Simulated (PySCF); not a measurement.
# Mo(SMe2)(CO)5: computed shieldings and shifts

Mo(SMe2)(CO)5, C7H6MoO5S, point group C1.

Cartesian coordinates in Å; atom numbers follow the order of the lines, from 1:
```xyz
20

Mo    0.529   -0.027   -1.107
S     0.367   -0.019    1.452
C    -0.761   -1.343    1.937
C    -0.628    1.408    1.939
H    -1.711   -1.268    1.389
H    -0.937   -1.300    3.021
H    -0.271   -2.293    1.686
H    -1.580    1.425    1.391
H    -0.805    1.380    3.023
H    -0.047    2.305    1.689
C     0.671   -0.041   -3.084
O     0.744   -0.049   -4.232
C     2.573   -0.053   -0.963
O     3.715   -0.062   -0.911
C    -1.500    0.015   -1.241
O    -2.644    0.048   -1.315
C     0.562    2.012   -1.142
O     0.580    3.157   -1.178
C     0.509   -2.068   -1.117
O     0.497   -3.213   -1.139
```

GIAO calculations in PySCF on the PBE0-D3(BJ)/def2-SVP structure: isolated species, scalar relativity only through the core potential, equivalent atoms averaged; basis pcSseg-1 (def2-TZVP on Mo).

(1) Give the isotropic shieldings (ppm) with PBE0, wB97X-D.

(2) And the chemical shifts, against references computed in the same way?

(3) Which part of the shielding of S2 depends on the functional?

Results:

(1) 
```tsv
atoms	environment	PBE0	wB97X-D
S2	sulfur bonded to 2 C, Mo	576	585
O12	oxygen bonded to C	-93.3	-95.9
O14/O16/O18/O20	oxygen bonded to C	-85.5	-88.1
C11	carbon bonded to Mo, O	-39.8	-42.6
C13/C15/C17/C19	carbon bonded to Mo, O	-33.7	-35.9
C3/C4	carbon bonded to S, 3 H	152.6	153.3
H5/H6/H7/H8/H9/H10	hydrogen on a carbon bonded to S	29.10	29.25
HOMO–LUMO gap (eV)	–	4.62	7.82
```

(2) 
```json
{"atoms": "S2", "nucleus, reference": "33S, CS2", "PBE0": "-81", "wB97X-D": "-91"}
{"atoms": "O12", "nucleus, reference": "17O, H2O", "PBE0": "427.8", "wB97X-D": "429.1"}
{"atoms": "O14/O16/O18/O20", "nucleus, reference": "17O, H2O", "PBE0": "420.0", "wB97X-D": "421.3"}
{"atoms": "C11", "nucleus, reference": "13C, TMS", "PBE0": "224.2", "wB97X-D": "227.1"}
{"atoms": "C13/C15/C17/C19", "nucleus, reference": "13C, TMS", "PBE0": "218.1", "wB97X-D": "220.4"}
{"atoms": "C3/C4", "nucleus, reference": "13C, TMS", "PBE0": "31.8", "wB97X-D": "31.3"}
{"atoms": "H5/H6/H7/H8/H9/H10", "nucleus, reference": "1H, TMS", "PBE0": "2.17", "wB97X-D": "2.13"}
```

(3) Diamagnetic: PBE0 1058, wB97X-D 1058 ppm; paramagnetic: PBE0 -482, wB97X-D -474 ppm. The diamagnetic part, set mainly by inner electrons, hardly moves; the paramagnetic part goes with low-lying magnetically allowed excitations and carries the spread.

Mo is described by an effective core potential, so it has no shielding of its own here; spin–orbit effects on the atoms bonded to it, which can be large, are absent, and the values of these neighbours are rough. Unscaled 17O shifts of doubly bonded oxygen tend to come out too high, by tens of ppm or more. Experimental scales use liquid or dissolved standards, which lie at an offset from isolated H2O (liquid H2O: subtract about 36 ppm).

Wall times with 20 atoms in the input: PBE0/pcSseg-1 Mo:def2-TZVP NMR shielding, 2.9 min; wB97X-D/pcSseg-1 Mo:def2-TZVP NMR shielding, 3 min. They ran on 2 threads of Intel Xeon Platinum 8259CL. This isn't a like-for-like benchmark. The hosts were shared, so the times are rough.
